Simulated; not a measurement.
Species: Bi42+. Configuration: [Ar] 3d10 4p6 4d5 4f2 (not the ground configuration). All-electron calculation, scalar-relativistic Kohn-Sham, AM05, spin-unpolarised, spherical densities, point nucleus. Program: a radial shooting solver on a logarithmic mesh with Libxc functionals.

Radial electron density D(r) = 4 pi r^2 rho(r):

| r (bohr) | D(r) (e/bohr) |
|---|---|
| 0.001151 | 15.96 |
| 0.001487 | 22.66 |
| 0.001921 | 31.64 |
| 0.002481 | 43.26 |
| 0.003205 | 57.55 |
| 0.00414 | 73.92 |
| 0.005348 | 90.80 |
| 0.006908 | 105.5 |
| 0.008923 | 114.6 |
| 0.01153 | 115.5 |
| 0.01489 | 109.6 |
| 0.01923 | 103.6 |
| 0.02484 | 108.2 |
| 0.03209 | 128.0 |
| 0.04179 | 151.5 |
| 0.05398 | 154.0 |
| 0.06973 | 133.1 |
| 0.09007 | 120.6 |
| 0.1164 | 135.3 |
| 0.1503 | 136.3 |
| 0.1942 | 93.82 |
| 0.2508 | 58.04 |
| 0.324 | 53.94 |
| 0.4185 | 38.50 |
| 0.5406 | 12.54 |
| 0.6983 | 1.535 |
| 0.902 | 0.05806 |
| 1.165 | 0.0005220 |

D(r) has 3 maxima, at r = 0.0105, 0.0486, 0.134 bohr, and minima at 0.0202, 0.0879 bohr, inside which lie 1.86, 11.00 electrons.

Timing: the run behind this needed 0.25 s of wall time on one thread (processor not recorded).
